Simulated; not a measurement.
Computed with an electronic-structure code on PBE0-D4/def2-TZVP structures; ΔE is electronic, products minus reactants. CCSD(T)/CBS is the MP2 limit (def2-TZVPP, def2-QZVPP) plus CCSD(T) − MP2 in def2-TZVPP, frozen cores. This one scheme is used for every species. Functionals use def2-TZVPP. One conformer a species, not always the lowest.

Consider the formal hydrolysis of the Al–C bond: `[CH3][Al]([NH2])[C](=N)F` + H₂O → `[CH3][Al]([NH2])[OH]` + `N=CF`.

CCSD(T)/CBS gives -117.5 kJ/mol.

Problem. Another level gave -117.4 kJ/mol. Which?
A. CAM-B3LYP/def2-TZVPP
B. PBE0/def2-TZVPP
C. LC-ωPBE/def2-TZVPP
D. revPBE/def2-TZVPP

Solution. B. PBE0 -117.4, LC-ωPBE -121.9, revPBE -110.4, CAM-B3LYP -126.3 kJ/mol.

Largest T1 diagnostic among the species: 0.013.

From BLYP to BHLYP (50 % exact exchange), in def2-TZVPP and without D4, ΔE moves by −12.1 kJ/mol. In def2-TZVPP, CCSD(T) changes the Hartree–Fock value by +18.0 kJ/mol (the triples alone add +3.8 kJ/mol) and MP2 changes it by +13.8 kJ/mol. Leaving LDA and LC-ωPBE aside and taking each functional with its dispersion term where it has one, the values, not all of them listed here, spread over 20.0 kJ/mol, from BHLYP-D4 to revPBE-D4.

CCSD(T)/CBS has its own doubt, a few kJ/mol and more with outer-core shells, so smaller differences from it don't rank the levels.

Wall-clock times of runs on species here (3 to 12 atoms): revPBE-D4/def2-TZVPP single point (4 runs), 0.2 to 2.4 s each on 2 to 4 threads; CCSD(T)/def2-QZVPP single point (2 runs), 1.4 s to 5.7 min each on 2 threads. The processor was Arm Neoverse V2 (where recorded). Some hosts were shared, so the times are rough. The program was a development build.
